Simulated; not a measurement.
Reactions of C3H4O2 (`CC(=O)C=O`).

Gas-phase electronic energies from the program, PBE0-D4/def2-TZVP geometries. CCSD(T)/CBS is the MP2 limit (def2-TZVPP, def2-QZVPP) plus CCSD(T) − MP2 in def2-TZVPP, frozen cores. This one scheme is used for every species, atoms too. Functionals use def2-TZVPP. B3LYP here is the variant with VWN-RPA as its local correlation; programs differ in this. No spin–orbit coupling; open shells (•) take unrestricted orbitals. Spin–orbit coupling would lower the free atoms: a little for C, O. Bonds to Ge are less sure, by a few kJ/mol each and by 10 to 20 or more in all where they break to atoms, as the def2 sets lack core-valence functions. Scalar relativity is left out up to krypton. One conformer a species, not always the lowest.

| reaction | B3LYP-D4 (eV) | B2PLYP (eV) | PBE-D4 (eV) |
| --- | --- | --- | --- |
| `CC(=O)C=O` + `[AlH2][GeH3]` → `O=[CH][GeH2][AlH2]` + `CC=O` | 0.14 | 0.17 | 0.11 |
| `CC(=O)C=O` → `OC1=COC1` | 1.89 | 1.90 | 1.66 |
| `CC(=O)C=O` → 3 C• + 4 H• + 2 O• | 40.64 | 40.33 | 42.26 |
| `CC(=O)C=O` + NH₃ → `NC(=O)C=O` + CH₄ | -0.71 | -0.68 | -0.75 |
| `CC(=O)C=O` + `CCC(C)(C)O` → `CCC(C)(C)OC(C)=O` + `C=O` | -0.42 | -0.37 | -0.39 |

**Question.** Give the CCSD(T)/CBS values in the same order. (Best estimate.)

**Answer.** Computed: 0.19, 1.76, 40.57, -0.57, -0.36 eV.

Largest T1 diagnostic: 0.016, for `NC(=O)C=O`.

Wall-clock times of runs on species here (4 to 23 atoms): PBE0-D4/def2-TZVPP single point (11 runs), 0.25 to 23 s each on 2 to 5 threads, plus one NVIDIA H100 GPU for 2 of the runs; PBE0-D4/def2-TZVP vibrational analysis (9 runs), 1.7 s to 2.3 min each on 2 to 4 threads. They ran on various AMD EPYC and Arm Neoverse processors (where recorded). Some hosts and some GPUs were shared, and the program was a development build.
